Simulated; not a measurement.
**Nudged elastic band run: Si17H4Cl4**

The input (input.yaml):

```yaml
crystal:
  lattice:
    - [7.67918, 0.0, 0.0]
    - [3.83959, 6.650365, 0.0]
    - [0.0, 0.0, 19.418765]
  atoms:
    - { symbol: H, position: [0.1666667, 0.1666667, 0.0514966] }
    - { symbol: H, position: [0.6666667, 0.1666667, 0.0514966] }
    - { symbol: H, position: [0.1666667, 0.6666667, 0.0514966] }
    - { symbol: H, position: [0.6666667, 0.6666667, 0.0514966] }
    - { symbol: Si, position: [0.1666667, 0.1666667, 0.1287415] }
    - { symbol: Si, position: [0.6666667, 0.1666667, 0.1287415] }
    - { symbol: Si, position: [0.1666667, 0.6666667, 0.1287415] }
    - { symbol: Si, position: [0.6666667, 0.6666667, 0.1287415] }
    - { symbol: Si, position: [-0.16731351, 0.33492188, 0.16421047] }
    - { symbol: Si, position: [0.3354518, 0.32902628, 0.17043387] }
    - { symbol: Si, position: [-0.16253617, 0.82644877, 0.17164678] }
    - { symbol: Si, position: [0.33586284, 0.82691567, 0.17159273] }
    - { symbol: Si, position: [-0.19767856, 0.39614016, 0.28060874] }
    - { symbol: Si, position: [0.27258006, 0.45576095, 0.28860833] }
    - { symbol: Si, position: [-0.21232994, 0.95445196, 0.2942955] }
    - { symbol: Si, position: [0.2603019, 0.95376991, 0.29347036] }
    - { symbol: Si, position: [-0.05140617, 0.10615006, 0.35140041] }
    - { symbol: Si, position: [0.44364678, 0.11469132, 0.28592066] }
    - { symbol: Si, position: [-0.06955012, 0.61496236, 0.28120347] }
    - { symbol: Si, position: [0.45620546, 0.61384708, 0.28195303] }
    - { symbol: Si, position: [0.32372814, 0.27830695, 0.49701682] }
    - { symbol: Cl, position: [0.43206344, -0.01247738, 0.47153583] }
    - { symbol: Cl, position: [0.50819282, 0.37292687, 0.46017681] }
    - { symbol: Cl, position: [0.04677072, 0.44868574, 0.45621686] }
    - { symbol: Cl, position: [0.30559867, 0.30731365, 0.60008869] }
basis:
  ecutwfc: 420.0
kpoints:
  mp_grid: { grid: [2, 2, 1] }
hamiltonian:
  xc: lda
  pseudopotentials: { kind: paw, paw: { folder: soft_1 } }
scf:
  occupations: { method: fermi_dirac, width: 0.02 }
  lower_state_search: "off"
neb:
  images: 7
  f_tol: 0.05
  initial_path: idpp
  max_iterations: 33
  constraints: [{ sites: [0, 1, 2, 3, 4, 5, 6, 7] }]
  final_atoms:
    - { symbol: H, position: [0.16666666, 0.16666666, 0.05149658] }
    - { symbol: H, position: [0.66666664, 0.16666666, 0.05149658] }
    - { symbol: H, position: [0.16666666, 0.66666663, 0.05149658] }
    - { symbol: H, position: [0.66666664, 0.66666663, 0.05149658] }
    - { symbol: Si, position: [0.16666666, 0.16666666, 0.12874145] }
    - { symbol: Si, position: [0.66666664, 0.16666666, 0.12874145] }
    - { symbol: Si, position: [0.16666666, 0.66666663, 0.12874145] }
    - { symbol: Si, position: [0.66666664, 0.66666663, 0.12874145] }
    - { symbol: Si, position: [-0.16620064, 0.33375886, 0.16674386] }
    - { symbol: Si, position: [0.33494914, 0.3334579, 0.16415859] }
    - { symbol: Si, position: [-0.1681779, 0.8319197, 0.17123239] }
    - { symbol: Si, position: [0.33238661, 0.83412437, 0.16543761] }
    - { symbol: Si, position: [-0.15849567, 0.31231138, 0.28681444] }
    - { symbol: Si, position: [0.3405649, 0.33506505, 0.28337109] }
    - { symbol: Si, position: [-0.16610937, 0.84626966, 0.29540735] }
    - { symbol: Si, position: [0.30123413, 0.84644265, 0.28405036] }
    - { symbol: Si, position: [-0.00300455, 0.00365577, 0.34839261] }
    - { symbol: Si, position: [0.48239836, -0.00022002, 0.32180152] }
    - { symbol: Si, position: [0.00310768, 0.49398515, 0.31515188] }
    - { symbol: Si, position: [0.50384763, 0.51224565, 0.31889072] }
    - { symbol: Si, position: [0.37582356, 0.09912477, 0.43560313] }
    - { symbol: Cl, position: [0.51309608, 0.54942445, 0.42511164] }
    - { symbol: Cl, position: [0.58099977, 0.13742978, 0.48898381] }
    - { symbol: Cl, position: [0.09719278, 0.4093934, 0.42926309] }
    - { symbol: Cl, position: [0.26346826, -0.01417761, 0.50577624] }
  order_check: true
```

Command:

```bash
$ dft run input.yaml --threads 2 --pin off --max-ram 5120MiB --backend cpu --events-out ev --progress --plain --runs-dir out
```

Output, in part (warnings, iteration lines):

```
NEB end point (image 0): max|allowed force component| = 2.691e-2 eV/Å (the criterion of neb.relax_end_points is 1.000e-2)
NEB end point (image 8): max|allowed force component| = 2.826e-2 eV/Å (the criterion of neb.relax_end_points is 1.000e-2)
NEB iter   1: max|band force component| = 3.796e0 eV/Å  barrier→ = 4.9333 eV  barrier← = 7.1346 eV  Δτ_max = 0.2000 Å  (128 SCF iters)
NEB iter   2: max|band force component| = 2.365e0 eV/Å  barrier→ = 3.2396 eV  barrier← = 5.4409 eV  Δτ_max = 0.2000 Å  (86 SCF iters)
NEB iter   3: max|band force component| = 2.377e0 eV/Å  barrier→ = 2.2234 eV  barrier← = 4.4247 eV  Δτ_max = 0.2000 Å  (79 SCF iters)
NEB iter   4: max|band force component| = 1.595e0 eV/Å  barrier→ = 1.7514 eV  barrier← = 3.9526 eV  Δτ_max = 0.2000 Å  (67 SCF iters)
NEB iter   5: max|band force component| = 8.954e-1 eV/Å  barrier→ = 1.3882 eV  barrier← = 3.5894 eV  Δτ_max = 0.2000 Å  (63 SCF iters)
NEB iter   6: max|band force component| = 8.268e-1 eV/Å  barrier→ = 1.1027 eV  barrier← = 3.3040 eV  Δτ_max = 0.2000 Å  (60 SCF iters)
NEB iter   7: max|band force component| = 9.449e-1 eV/Å  barrier→ = 1.0393 eV  barrier← = 3.2405 eV  Δτ_max = 0.2000 Å  (60 SCF iters)
NEB iter   8: max|band force component| = 9.224e-1 eV/Å  barrier→ = 0.8764 eV  barrier← = 3.0776 eV  Δτ_max = 0.2000 Å  (59 SCF iters)
[... lines left out ...]
Error: NEB band did not converge after 33 iterations: max|band force component| = 2.31e-1 eV/Å (threshold 5.0e-2); raise `neb.max_iterations` in a new run, which can start from the last band evaluated (`neb.initial_path`, with `crystal.atoms` and `neb.final_atoms` set to its first and last images), …
```

The run ended unconverged. The band didn't meet its force threshold, so its energies are provisional: the largest band force was still 0.23 eV/Å, and over the last iterations the top stayed at 0.00 eV. Neighbouring images lie up to 2.8 Å apart, so the band is torn or far too coarse. Limits of this set-up: coarse k mesh, slab without dipole correction, no dispersion correction for a molecule that may bind weakly, PAW files made for another functional.

Final band (atoms are numbered from 1 in the order of the input):

```tsv
image	path coordinate (Å)	energy (eV)	Si11–Si19 (Å)	Si21–Cl22 (Å)	Si18–Si21 (Å)
0	0.00	0.000	2.55	2.02	4.25
1	2.80	-0.001	2.58	2.02	4.51
2	5.20	-0.784	3.24	2.07	2.63
3	7.59	-1.977	3.47	2.03	2.39
4	9.98	-1.992	3.69	2.04	2.34
5	12.37	-1.943	3.61	3.94	2.36
6	14.76	-2.021	3.70	3.69	2.34
7	17.15	-1.727	3.62	3.31	2.35
8	19.54	-2.201	3.59	3.81	2.35
```

Run time: 37 min on 2 threads of Arm Neoverse V2, with other jobs on the host, peak memory 2.1 GiB.
